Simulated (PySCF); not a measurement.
Intended: Br₄Hf, singlet, at a GFN2-xTB geometry (such geometries of metal compounds can be far from the true shape) (core potentials on Hf), DF-TPSS/def2-SVP (PySCF).

The PySCF input:
```python
from pyscf import gto, scf, dft

mol = gto.M(
    atom='''
Hf   -0.00000000   -0.00000000    0.00000000
Br    0.29346736   -0.08514634   -0.21532341
Br    0.75742969    0.30243203    2.35486215
Br   -1.04328436    2.11147723   -0.81471605
Br   -1.67059443   -1.84626701   -0.10465671
''',
    basis='def2-svp',
    ecp={'Hf': 'def2-svp'},
    charge=0,
    spin=0,
    verbose=4,
)

mf = dft.RKS(mol)
mf.xc = 'tpss'
mf = mf.density_fit(auxbasis='def2-universal-jkfit')
mf.kernel()
```

The log (banner, timings and long lists left out):

```
PySCF version 2.14.0

[INPUT] verbose = 4
[INPUT] num. atoms = 5
[INPUT] num. electrons = 152
[INPUT] charge = 0
[INPUT] spin (= nelec alpha-beta = 2S) = 0
[INPUT] symmetry False subgroup None
[INPUT] Mole.unit = angstrom
[INPUT] Symbol           X                Y                Z      unit          X                Y                Z       unit  Magmom
[INPUT]  1 Hf     0.000000000000   0.000000000000   0.000000000000 AA    0.000000000000   0.000000000000   0.000000000000 Bohr   0.0
[INPUT]  2 Br     0.293467360000  -0.085146340000  -0.215323410000 AA    0.554572936899  -0.160903263109  -0.406902273107 Bohr   0.0
[INPUT]  3 Br     0.757429690000   0.302432030000   2.354862150000 AA    1.431334672714   0.571513707996   4.450044524604 Bohr   0.0
[INPUT]  4 Br    -1.043284360000   2.111477230000  -0.814716050000 AA   -1.971521710442   3.990113682955  -1.539590203787 Bohr   0.0
[INPUT]  5 Br    -1.670594430000  -1.846267010000  -0.104656710000 AA   -3.156965937924  -3.488939001720  -0.197772518998 Bohr   0.0

nuclear repulsion = 2076.52640011002
number of shells = 60
number of NR pGTOs = 353
number of NR cGTOs = 160
basis = def2-svp
ecp = {'Hf': 'def2-svp'}

******** <class 'pyscf.df.df_jk.DFRKS'> ********
method = DFRKS
initial guess = minao
damping factor = 0
level_shift factor = 0
DIIS = <class 'pyscf.scf.diis.CDIIS'>
diis_start_cycle = 1
diis_space = 8
diis_damp = 0
SCF conv_tol = 1e-09
SCF conv_tol_grad = None
SCF max_cycles = 50
direct_scf = False
XC library pyscf.dft.libxc version 7.1.2
    S. Lehtola, C. Steigemann, M. J. T. Oliveira, and M. A. L. Marques,  SoftwareX 7, 1–5 (2018)
XC functionals = tpss
    J. Tao, J. P. Perdew, V. N. Staroverov, and G. E. Scuseria,  Phys. Rev. Lett. 91, 146401 (2003)
    J. P. Perdew, J. Tao, V. N. Staroverov, and G. E. Scuseria,  J. Chem. Phys. 120, 6898 (2004)
    J. Tao, J. P. Perdew, V. N. Staroverov, and G. E. Scuseria,  Phys. Rev. Lett. 91, 146401 (2003)
    J. P. Perdew, J. Tao, V. N. Staroverov, and G. E. Scuseria,  J. Chem. Phys. 120, 6898 (2004)
radial grids:
    Treutler-Ahlrichs [JCP 102, 346 (1995); DOI:10.1063/1.469408] (M4) radial grids

becke partition: Becke, JCP 88, 2547 (1988); DOI:10.1063/1.454033
pruning grids: <function nwchem_prune>
grids dens level: 3
symmetrized grids: False
atomic radii adjust function: <function treutler_atomic_radii_adjust>
small_rho_cutoff = 0
Set gradient conv threshold to 3.16228e-05
Initial guess from minao.
tot grids = 105488
init E= -9720.93861096395
  HOMO = -0.393123824143871  LUMO = -0.22538191480737  gap/eV = 4.56449
cycle= 1 E= -10085.1400223024  delta_E= -364  |g|=  3.1  |ddm|= 98.9
  HOMO = -0.224133477860305  LUMO = -0.0738668128774717  gap/eV = 4.08896
cycle= 2 E= -10085.211402918  delta_E= -0.0714  |g|= 2.12  |ddm|= 28.7
  HOMO = -0.280523080192345  LUMO = -0.0888568612951258  gap/eV = 5.21550
cycle= 3 E= -10085.5977184024  delta_E= -0.386  |g|= 0.818  |ddm|= 14.2
  HOMO = -0.262370669890529  LUMO = -0.0715358099701843  gap/eV = 5.19288
cycle= 4 E= -10085.6964388415  delta_E= -0.0987  |g|= 0.208  |ddm|= 4.53
  HOMO = -0.26658298105658  LUMO = -0.0822219635184426  gap/eV = 5.01672
cycle= 5 E= -10085.7043523662  delta_E= -0.00791  |g|= 0.0424  |ddm|= 1.73
  HOMO = -0.266647663012807  LUMO = -0.0781666583916724  gap/eV = 5.12883
cycle= 6 E= -10085.7047263454  delta_E= -0.000374  |g|= 0.0162  |ddm|= 0.328
  HOMO = -0.266156096190134  LUMO = -0.078635223169981  gap/eV = 5.10270
cycle= 7 E= -10085.7048019082  delta_E= -7.56e-05  |g|= 0.00187  |ddm|= 0.0595
  HOMO = -0.266218080643929  LUMO = -0.0787142534011879  gap/eV = 5.10224
cycle= 8 E= -10085.7048028209  delta_E= -9.13e-07  |g|= 0.000425  |ddm|= 0.0081
  HOMO = -0.266227609075845  LUMO = -0.078734905231808  gap/eV = 5.10194
cycle= 9 E= -10085.7048028713  delta_E= -5.03e-08  |g|= 3.46e-05  |ddm|= 0.00362
  HOMO = -0.266227849415111  LUMO = -0.0787317062540974  gap/eV = 5.10203
cycle= 10 E= -10085.7048028716  delta_E= -3.24e-10  |g|= 1.14e-05  |ddm|= 0.00027
  HOMO = -0.266227849628883  LUMO = -0.078733074118717  gap/eV = 5.10199
Extra cycle  E= -10085.7048028716  delta_E=    0  |g|= 1.38e-05  |ddm|= 9.02e-05
converged SCF energy = -10085.7048028716
```

**Question.** Why isn't this the intended calculation, and what should change?

**Answer.** Atom 2 was placed far too close to atom 1. The run ends without an error, but with the wrong result: -10085.70480 Eh against -10343.36361 Eh for the correct input (257.66 Eh). Signs: nuclear repulsion 2076.53 Eh in place of 1312.47 Eh. Mend: move it back to a bonding distance.
```diff
     atom='''
-Hf   -0.00000000   -0.00000000    0.00000000
-Br    0.29346736   -0.08514634   -0.21532341
-Br    0.75742969    0.30243203    2.35486215
-Br   -1.04328436    2.11147723   -0.81471605
-Br   -1.67059443   -1.84626701   -0.10465671
+Hf   -0.000000   -0.000000    0.000000
+Br    1.956449   -0.567642   -1.435489
+Br    0.757430    0.302432    2.354862
+Br   -1.043284    2.111477   -0.814716
+Br   -1.670594   -1.846267   -0.104657
 ''',
```
